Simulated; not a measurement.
# Molecular dynamics of ClF$_{2}$GeH$_{3}$O

Input:

```yaml
crystal:
  periodic: [false, false, false]
  atoms:
    - { symbol: Ge, position_ang: [0.061367, 0.120381, -0.003628] }
    - { symbol: O, position_ang: [-0.02259, 0.035053, 1.964989] }
    - { symbol: H, position_ang: [-0.932844, -0.012053, 2.31923] }
    - { symbol: F, position_ang: [1.640815, -0.020167, -0.736537] }
    - { symbol: Cl, position_ang: [-1.398316, 1.407231, -0.955112] }
    - { symbol: H, position_ang: [-0.495676, -1.31113, -0.223821] }
    - { symbol: F, position_ang: [0.845837, 1.787019, 0.917373] }
    - { symbol: H, position_ang: [0.436507, 1.133365, 1.803807] }
basis:
  gaussian: { orbitals: def2-SVP }
hamiltonian:
  xc: pbe
  dispersion: d4
md:
  timestep: 0.5
  n_steps: 200
  ensemble: nve
  temperature: 100.0
  initial_velocities: maxwell_boltzmann
  seed: 5370
```

Command:

```bash
$ dft run input.yaml --threads 2 --pin off --max-ram 3072MiB --backend cpu --events-out ev --progress --plain --runs-dir out
```

It starts at the highest image of a converged band, a first-order saddle point between two minima.

Output, in part (step lines, the closing report, with atoms numbered from 0):

```
md step     0: t =     0.00 fs  T =   100.0 K  F+E_penalty+E_count = -76535.04100514 eV  E_kin = 0.077556 eV  conserved = -76534.96344914 eV  (29 SCF iters)
md step     1: t =     0.50 fs  T =    99.4 K  F+E_penalty+E_count = -76535.04050171 eV  E_kin = 0.077054 eV  conserved = -76534.96344739 eV  (31 SCF iters)
md step     2: t =     1.00 fs  T =    97.6 K  F+E_penalty+E_count = -76535.03914659 eV  E_kin = 0.075708 eV  conserved = -76534.96343823 eV  (31 SCF iters)
md step     3: t =     1.50 fs  T =    95.0 K  F+E_penalty+E_count = -76535.03709229 eV  E_kin = 0.073669 eV  conserved = -76534.96342315 eV  (31 SCF iters)
md step     4: t =     2.00 fs  T =    91.8 K  F+E_penalty+E_count = -76535.03458340 eV  E_kin = 0.071178 eV  conserved = -76534.96340495 eV  (31 SCF iters)
md step     5: t =     2.50 fs  T =    88.4 K  F+E_penalty+E_count = -76535.03191184 eV  E_kin = 0.068525 eV  conserved = -76534.96338703 eV  (31 SCF iters)
md step     6: t =     3.00 fs  T =    85.1 K  F+E_penalty+E_count = -76535.02936226 eV  E_kin = 0.065990 eV  conserved = -76534.96337206 eV  (31 SCF iters)
md step     7: t =     3.50 fs  T =    82.3 K  F+E_penalty+E_count = -76535.02716405 eV  E_kin = 0.063801 eV  conserved = -76534.96336338 eV  (31 SCF iters)
[... lines left out ...]
Total energy: -76535.28132363 eV, -2812.6197111664 hartree
Atom 0 at    -0.090469    -0.148572    -0.080736 Å, force     0.850117     0.583332    -0.213896 eV/Å
Atom 1 at     0.110251     0.084739     1.655299 Å, force    -0.156315     0.046956     0.975578 eV/Å
Atom 2 at    -0.404319    -0.475842     2.267898 Å, force    -0.004443     0.127681    -0.148729 eV/Å
Atom 3 at     1.576080     0.150857    -0.497501 Å, force    -0.148588    -0.208445    -0.404255 eV/Å
Atom 4 at    -1.274691     1.431400    -0.874076 Å, force    -0.272894     0.048640    -0.192705 eV/Å
Atom 5 at    -0.519844    -1.533629    -0.509870 Å, force    -0.202371    -0.440474    -0.137493 eV/Å
Atom 6 at     1.101723     2.557396     1.109465 Å, force    -0.199678    -0.409235     0.383059 eV/Å
Atom 7 at     0.813541     1.816907     1.636801 Å, force     0.134172     0.251545    -0.261559 eV/Å
Dipole moment:    -0.606839    -0.862557     0.314928 e Å
```

The steps, from the saved trajectory:

```
time (fs)  T (K)  potential energy less start (eV)  conserved less start (meV/atom)
        0    100                             0.000                             0.00
        3     85                             0.012                             0.01
        6     77                             0.018                             0.01
        9     68                             0.025                             0.00
       12     54                             0.036                             0.01
       15     61                             0.030                             0.00
       18     60                             0.031                             0.01
       21     60                             0.031                             0.01
       24     83                             0.013                             0.00
       27     93                             0.005                             0.01
       30    120                            -0.015                             0.01
       33    160                            -0.047                             0.00
       36    182                            -0.064                             0.01
       39    234                            -0.104                             0.00
       42    257                            -0.122                             0.01
       45    287                            -0.145                             0.00
       48    306                            -0.160                             0.01
       51    319                            -0.170                             0.00
       54    337                            -0.184                             0.00
       57    358                            -0.200                             0.01
       60    386                            -0.222                             0.00
       63    418                            -0.247                             0.00
       66    441                            -0.264                             0.01
       69    460                            -0.279                            -0.01
       72    467                            -0.284                             0.00
       75    459                            -0.279                             0.01
       78    464                            -0.283                            -0.01
       81    459                            -0.278                             0.01
       84    457                            -0.276                             0.01
       87    476                            -0.291                            -0.01
       90    466                            -0.284                             0.01
       93    462                            -0.281                             0.01
       96    458                            -0.278                            -0.02
       99    415                            -0.244                             0.01
```

The run went to its last step. The conserved energy stayed within 0.02 meV per atom of its start (net change 0.00063 meV per atom), so the integration is sound. The kinetic energy rose, since the run started high on the potential surface and went downhill. It ends in pieces (ClFGeH2O + FH), so much of that is their flight and rotation, not heat. A run of 0.1 ps of so small a system gives no equilibrium averages. The orbitals stay closed-shell, which can raise the energy where a bond breaks towards radicals; this wasn't checked here.

Between its relaxed ends the band would form Ge1–F7, O2–H8 and break Ge1–O2, F7–H8. These pairs go: Ge1–F7 2.06 → 3.19 Å, O2–H8 1.20 → 1.87 Å, Ge1–O2 1.97 → 1.76 Å, F7–H8 1.17 → 0.95 Å. In the last frame they stand as before the step (other bonds may differ from the relaxed reactants and products). It ends as ClFGeH2O + FH. Pairs count as bonded within 1.25 times the sum of covalent radii (0.12 Å more for H–H).

Last frame:

```xyz
8
Properties=species:S:1:pos:R:3
Ge -0.090 -0.149 -0.081
O 0.110 0.085 1.655
H -0.404 -0.476 2.268
F 1.576 0.151 -0.497
Cl -1.275 1.431 -0.874
H -0.520 -1.534 -0.510
F 1.102 2.557 1.109
H 0.814 1.817 1.637
```

Run time: 5 min on 2 threads of Arm Neoverse V2, on a shared host, peak memory 0.15 GiB.
